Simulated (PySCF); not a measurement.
Input for PySCF:
```python
from pyscf import gto, scf, mcscf
import numpy

mol = gto.Mole()
mol.atom = '''
    S    -0.000362   -0.002134    0.103903
    H    -0.053717    1.412915   -1.176966
    H     0.044257   -0.974478   -0.851437
'''
mol.basis = '6-31g*'
mol.charge = 1
mol.spin = 1
mol.verbose = 3
mol.build()

mf = scf.ROHF(mol)
mf.kernel()
mc = mcscf.CASSCF(mf, 6, 7)
mc.fix_spin_(ss=0.75)
mc.kernel()
occ = numpy.linalg.eigvalsh(mc.fcisolver.make_rdm1(mc.ci, mc.ncas, mc.nelecas))[::-1]
ss = mc.fcisolver.spin_square(mc.ci, mc.ncas, mc.nelecas)[0]
print('natural occupations', occ.round(4), ' <S^2>', round(ss, 4))
```

What is the computed SCF-reference Mulliken (on the basis functions themselves) charges in atom order (CASSCF(7,6)/6-31G* (PySCF))?

S1 0.41, H2 0.36, H3 0.23

What is the computed number of basis functions (CASSCF(7,6)/6-31G*)?

22

What total energy does CASSCF(7,6)/6-31G* give?

-398.306563 Ha

These values belong to the state on which the SCF converged, which isn't shown to be the lowest.
